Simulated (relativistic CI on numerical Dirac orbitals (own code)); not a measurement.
# Sensitivity of the levels of Fr⁵⁵⁺ to α and to the nuclear radius

Method of calculation: Dirac-Coulomb-Breit CI, KLI orbitals optimised for each configuration, derivatives by finite differences, unscaled Slater integrals, QED left out (own radial code, finite nucleus).

CI space (outside the closed core [Ar] 3d10): 4s2.4p2, 4s.4p3, 4s2.4p.4d, 4p4, 4s2.4d2, 4s2.4p.4f, 4s.4p2.4d, 4s2.4f2. Levels of other configurations are missing.

With x = (α/α₀)² − 1 an excitation energy changes as ω = ω₀ + qx; K = 2q/ω₀ is the relative enhancement. Terms are leading LS components, so labels can repeat. The field-shift factor is F = δν/δ⟨r²⟩ for the transition from the lowest level.

Lowest level 4s2.4p2 3P_0.

| Level | ω₀ (cm⁻¹) | q (cm⁻¹) | K | F (GHz/fm²) |
| --- | --- | --- | --- | --- |
| 4s2.4p2 3P_1 | 1804679 | 2.47e+06 | 2.74 | -843 |
| 4s2.4p2 1D_2 | 1849026 | 2.468e+06 | 2.67 | -845 |
| 4s.4p3 3P°_2 | 2898479 | 2.74e+06 | 1.89 | -8440 |
| 4s.4p3 3D°_1 | 3060013 | 2.73e+06 | 1.78 | -8100 |
| 4s2.4p.4d 3F°_2 | 3438975 | 2.559e+06 | 1.49 | -812 |
| 4s2.4p.4d 3D°_1 | 3650113 | 2.587e+06 | 1.42 | -1260 |
| 4s2.4p2 3P_2 | 3687647 | 4.942e+06 | 2.68 | -1740 |
| 4s2.4p2 1S_0 | 3783209 | 4.944e+06 | 2.61 | -1730 |
| 4s2.4p.4d 3P°_2 | 3928523 | 2.995e+06 | 1.52 | -990 |
| 4s2.4p.4d 3F°_3 | 3935841 | 2.994e+06 | 1.52 | -839 |
| 4s.4p2.4d 3D_1 | 4523280 | 2.846e+06 | 1.26 | -8530 |
| 4s.4p2.4d 3D_2 | 4564431 | 2.855e+06 | 1.25 | -8530 |
| 4s.4p3 3D°_2 | 4663356 | 5.157e+06 | 2.21 | -9160 |
| 4s.4p3 3D°_3 | 4761385 | 5.18e+06 | 2.18 | -9110 |
| 4s.4p3 3P°_0 | 4822217 | 5.183e+06 | 2.15 | -9000 |
| 4s.4p3 3P°_1 | 4910412 | 5.205e+06 | 2.12 | -9040 |
| 4s.4p3 1D°_2 | 4927467 | 5.177e+06 | 2.1 | -8710 |
| 4s.4p3 3S°_1 | 4945956 | 5.185e+06 | 2.1 | -9270 |
| 4s.4p2.4d 3D_3 | 4981306 | 3.259e+06 | 1.31 | -8410 |
| 4s.4p2.4d 3F_2 | 5071948 | 3.276e+06 | 1.29 | -8600 |
| 4s2.4p.4d 3D°_2 | 5433209 | 5.056e+06 | 1.86 | -2290 |
| 4s2.4p.4d 3F°_3 | 5446012 | 5.034e+06 | 1.85 | -1700 |
| 4s2.4p.4d 3P°_1 | 5449883 | 5.059e+06 | 1.86 | -1980 |

At this charge energies of transitions that change n are usually good to better than 1 %, and those within a shell (Δn = 0) to a few per cent.
